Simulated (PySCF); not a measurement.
Orbital gap (eV) of eight silicon and germanium compounds: PBE beside B3LYP, computed with PySCF for isolated molecules in the bases named; differences from unrounded values. The eight are the first of their class met in an unordered collection, after screening for sound electronic states; none was chosen by its value. Each molecule has one DFT geometry for both levels.

```json
[
 {"molecule": "C3H9NSi2, SMILES N#CCC[SiH2][SiH3]", "basis": "def2-TZVP", "B3LYP": "7.60", "PBE": "6.04", "difference": "-1.57"},
 {"molecule": "C3H9FSi2, SMILES C1C([SiH2]F)(C1)[SiH3]", "basis": "def2-TZVP", "B3LYP": "8.22", "PBE": "(withheld)", "difference": "(withheld)"},
 {"molecule": "C3H8FNSi, SMILES C=C[Si@H](F)NC", "basis": "def2-TZVP", "B3LYP": "6.12", "PBE": "4.17", "difference": "-1.95"},
 {"molecule": "CH₅ClFNSi, SMILES C(N)[Si@@H](Cl)F", "basis": "def2-TZVP", "B3LYP": "6.83", "PBE": "5.04", "difference": "-1.79"},
 {"molecule": "CH8ClFSi3, SMILES C[Si@H](Cl)[Si@@H](F)[SiH3]", "basis": "def2-TZVP", "B3LYP": "6.23", "PBE": "4.58", "difference": "-1.65"},
 {"molecule": "C2H7FO2Si, SMILES C[C@H]([Si@@H](O)F)O", "basis": "def2-TZVP", "B3LYP": "7.36", "PBE": "5.53", "difference": "-1.83"},
 {"molecule": "trifluorosilylmethanol (CH3F3OSi), SMILES OC[Si](F)(F)F", "basis": "def2-TZVP", "B3LYP": "8.09", "PBE": "(withheld)", "difference": "(withheld)"},
 {"molecule": "ethenyl(silyloxy)silane (C2H8OSi2), SMILES C=C[SiH2]O[SiH3]", "basis": "def2-TZVP", "B3LYP": "7.02", "PBE": "(withheld)", "difference": "(withheld)"}
]
```

### Question
Fill in the missing entries. (The exact figures need the calculation; the answer reports its results.)

### Answer

- C3H9FSi2, SMILES C1C([SiH2]F)(C1)[SiH3], PBE: 6.49
- C3H9FSi2, SMILES C1C([SiH2]F)(C1)[SiH3], difference: -1.73
- ethenyl(silyloxy)silane (C2H8OSi2), SMILES C=C[SiH2]O[SiH3], PBE: 5.32
- ethenyl(silyloxy)silane (C2H8OSi2), SMILES C=C[SiH2]O[SiH3], difference: -1.70
- trifluorosilylmethanol (CH3F3OSi), SMILES OC[Si](F)(F)F, PBE: 6.07
- trifluorosilylmethanol (CH3F3OSi), SMILES OC[Si](F)(F)F, difference: -2.02

PBE lies below B3LYP in 8 and above it in 0 of the eight; the mean signed difference is -1.78 and the largest -2.02 eV.
